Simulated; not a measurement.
Geometry optimisation, DFT PBEsol, scalar-relativistic, plane waves, PAW.

input.yaml

```yaml
accuracy: low
crystal:
  lattice:
    - [7.67918, 0.0, 0.0]
    - [3.83959, 6.650365, 0.0]
    - [0.0, 0.0, 18.418765]
  atoms:
    - { symbol: H, position: [0.1666667, 0.1666667, 0.0542925] }
    - { symbol: H, position: [0.6666667, 0.1666667, 0.0542925] }
    - { symbol: H, position: [0.1666667, 0.6666667, 0.0542925] }
    - { symbol: H, position: [0.6666667, 0.6666667, 0.0542925] }
    - { symbol: Si, position: [0.1666667, 0.1666667, 0.1357311] }
    - { symbol: Si, position: [0.6666667, 0.1666667, 0.1357311] }
    - { symbol: Si, position: [0.1666667, 0.6666667, 0.1357311] }
    - { symbol: Si, position: [0.6666667, 0.6666667, 0.1357311] }
    - { symbol: Si, position: [-0.1666667, 0.3333333, 0.178283] }
    - { symbol: Si, position: [0.3333333, 0.3333333, 0.178283] }
    - { symbol: Si, position: [-0.1666667, 0.8333333, 0.178283] }
    - { symbol: Si, position: [0.3333333, 0.8333333, 0.178283] }
    - { symbol: Si, position: [-0.1666667, 0.3333333, 0.3059386] }
    - { symbol: Si, position: [0.3333333, 0.3333333, 0.3059386] }
    - { symbol: Si, position: [-0.1666667, 0.8333333, 0.3059386] }
    - { symbol: Si, position: [0.3333333, 0.8333333, 0.3059386] }
    - { symbol: Si, position: [0.0, 0.0, 0.3484905] }
    - { symbol: Si, position: [0.5, 0.0, 0.3484905] }
    - { symbol: Si, position: [0.0, 0.5, 0.3484905] }
    - { symbol: Si, position: [0.5, 0.5, 0.3484905] }
    - { symbol: Si, position: [0.7763904, 0.4877194, 0.4261287] }
    - { symbol: Cl, position: [0.5630619, 0.707621, 0.4938857] }
    - { symbol: Cl, position: [0.9897189, 0.2678178, 0.4938857] }
basis:
  ecutwfc: 420.0
kpoints:
  mp_grid: { grid: [2, 2, 1] }
hamiltonian:
  xc: pbesol
  pseudopotentials: { kind: paw, paw: { folder: soft_1 } }
scf:
  occupations: { method: fermi_dirac, width: 0.05 }
  lower_state_search: "off"
relax:
  f_tol: 0.08
  max_steps: 25
  adjacent_minimum: "off"
  constraints: [{ sites: [0, 1, 2, 3, 4, 5, 6, 7] }]
```

Launched with:

```bash
$ dft run input.yaml --threads 1 --pin off --max-ram 3072MiB --backend cpu --events-out ev --progress --plain --runs-dir out
```

**Question.** Where does it end, and by what steps?

**Answer.** The forces met the threshold. The threshold is loose, so the end isn't yet a minimum. Limits of this set-up: coarse k mesh, thin slab, slab without dipole correction, PAW files made for another functional, low accuracy level. After 15 steps the energy has fallen by 2.137 eV; Cl23 moved furthest, 1.67 Å. Joined: Si17–Cl23.

```csv
step,energy less start (eV),largest force component (eV/Å),accepted
0,0.0000,2.318,yes
1,-0.7683,1.189,yes
2,-1.2185,0.596,yes
3,-1.3620,0.447,yes
4,-1.4605,0.283,yes
5,-1.6110,0.350,yes
6,-1.7012,0.326,yes
7,-1.7393,0.275,yes
8,-1.8052,0.218,yes
9,-1.8656,0.238,yes
10,-1.9409,0.344,yes
11,-2.0264,0.400,yes
12,-2.1074,0.296,yes
13,-2.1243,0.479,yes
14,-2.1356,0.153,yes
15,-2.1372,0.062,yes
```

```xyz
23
Lattice="7.6792 0.0000 0.0000 3.8396 6.6504 0.0000 0.0000 0.0000 18.4188" Properties=species:S:1:pos:R:3
H 1.920 1.108 1.000
H 5.759 1.108 1.000
H 3.840 4.434 1.000
H 7.679 4.434 1.000
Si 1.920 1.108 2.500
Si 5.759 1.108 2.500
Si 3.840 4.434 2.500
Si 7.679 4.434 2.500
Si 0.000 2.213 3.048
Si 3.840 2.231 3.375
Si 1.928 5.538 3.293
Si 5.751 5.538 3.293
Si 0.001 2.116 5.289
Si 3.840 2.063 5.824
Si 1.756 5.525 5.663
Si 5.925 5.524 5.664
Si 0.001 -0.090 6.105
Si 3.840 -0.077 6.867
Si 1.789 3.242 6.330
Si 5.892 3.242 6.331
Si 7.681 3.062 7.930
Cl 7.683 3.500 9.951
Cl 7.680 0.713 8.229
```

The run took 3.4 min on 1 thread of Arm Neoverse V1, with other jobs on the host, peak memory 0.89 GiB.
